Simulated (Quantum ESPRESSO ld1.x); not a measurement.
The numbers below are computed, except where a source is named.
The californium ion Cf51+, configuration [Kr] 4d10 4f1.

Level of theory: scalar-relativistic Kohn-Sham, exchange-only PBE, spin-unpolarised, spherical densities, point nucleus (ld1.x of Quantum ESPRESSO 7.5).

Energy parts (eV):
| part | energy |
|---|---|
| total | -847711.4 |
| kinetic | 1039819.9 |
| electron-nucleus | -2056805.3 |
| Hartree | 180779.5 |
| exchange | -11505.5 |

Orbitals (lengths in bohr, moments of r in powers of bohr; r(max) is where P^2 peaks):
orbital	occ.	eigenvalue (eV)	<r^4>	r(max)	<r>
1s	2	-138329	1.378e-07	0.007183	0.01236
2s	2	-28521.8	0.00001827	0.04361	0.05189
2p	6	-23556.5	0.00001793	0.03807	0.04935
3s	2	-9158.67	0.0006243	0.1237	0.1334
3p	6	-7794.69	0.0007763	0.1281	0.1388
3d	10	-6751.93	0.0005951	0.1050	0.1265
4s	2	-3993.52	0.009911	0.2669	0.2734
4p	6	-3511.90	0.01308	0.2849	0.2914
4d	10	-3101.32	0.01396	0.2818	0.2920
4f	1	-2733.17	0.01050	0.2320	0.2690

The highest occupied level is 4f at -2733.2 eV. Summed over all electrons, <r^2> = 2.189 bohr^2, which gives a Langevin (diamagnetic) susceptibility term of -1.73 x 10^-6 cm^3/mol. The density falls to 0.001 e/bohr^3 at r = 0.84 bohr. For comparison, the ionisation energy in NIST's Atomic Spectra Database is 2750 eV (theoretical). In exact Kohn-Sham theory the highest level is minus the ionisation energy, but local and semilocal functionals leave it too shallow, through self-interaction and a potential that decays too fast; potentials with the right tail come closer.

Beside tabulated values, note that spin-unpolarised runs miss the spin-polarisation part of the exchange energy of open shells, and scalar-relativistic runs lack spin-orbit coupling.

Cost: the run behind this took 0.72 s of wall time on one thread (processor not recorded).
